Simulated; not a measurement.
Fm53+, configuration [Kr] 4d10 4f1.

All-electron calculation, non-relativistic Kohn-Sham, LB94 model potential, spin-polarised, spherical densities, point nucleus; open shells are filled with parallel spins first (spin-orbit coupling, left out, can overturn this in heavy ions); relativity is left out, which matters for an element this heavy. Program: a radial shooting solver on a logarithmic mesh with Libxc functionals.

Energy parts (hartree):
part                   energy
kinetic            29339.4058
electron-nucleus  -64612.5188
Hartree             6342.0209
(The LB94 potential has no energy functional, so no total or exchange-correlation energy is given.)

Orbitals (lengths in bohr, moments of r in powers of bohr; <r^-3> diverges for s and p1/2; r(90%) holds 90 % of the orbital's charge):
orbital	occ.	eigenvalue (hartree)	<r^-3>	<r^2>	r(90%)	<1/r>
1s down	1	-4496.378	-	0.0003046	0.0268	99.48
1s up	1	-4496.378	-	0.0003046	0.0268	99.48
2s down	1	-873.9500	-	0.004645	0.0963	23.68
2s up	1	-873.9457	-	0.004645	0.0963	23.68
2p down	3	-851.1742	36650	0.003401	0.0854	23.74
2p up	3	-851.1712	36650	0.003401	0.0854	23.74
3s up	1	-296.5048	-	0.02700	0.223	9.509
3s down	1	-296.4773	-	0.02698	0.223	9.511
3p up	3	-285.4238	8645	0.02448	0.216	9.476
3p down	3	-285.4027	8649	0.02447	0.216	9.478
3d up	5	-264.7715	1580	0.01835	0.193	9.409
3d down	5	-264.7636	1580	0.01835	0.193	9.410
4s up	1	-136.9760	-	0.1048	0.431	4.699
4s down	1	-136.8838	-	0.1049	0.431	4.697
4p up	3	-131.7393	2752	0.1024	0.429	4.654
4p down	3	-131.6446	2748	0.1025	0.429	4.651
4d up	5	-122.2397	488.4	0.09505	0.419	4.566
4d down	5	-122.1402	488.0	0.09512	0.420	4.564
4f up	1	-110.2257	141.4	0.07628	0.385	4.421
4f down	0	-110.1315	141.5	0.07629	0.386	4.421

The highest occupied level is 4f up at -2999.4 eV. Summed over all electrons, <r^2> = 2.266 bohr^2, which gives a Langevin (diamagnetic) susceptibility term of -1.79 x 10^-6 cm^3/mol. Spin moment in Bohr magnetons: 1. The spin density at the nucleus is -0.158 e/bohr^3 (1s 0.012, 2s 0.234, 3s -4.084, 4s 3.680). For comparison, the ionisation energy in NIST's Atomic Spectra Database is 2950 eV (theoretical). In exact Kohn-Sham theory the highest level is minus the ionisation energy, but local and semilocal functionals leave it too shallow, through self-interaction and a potential that decays too fast; potentials with the right tail come closer.

Run time: the run behind this took 0.15 s (wall time) on one thread (processor not recorded).
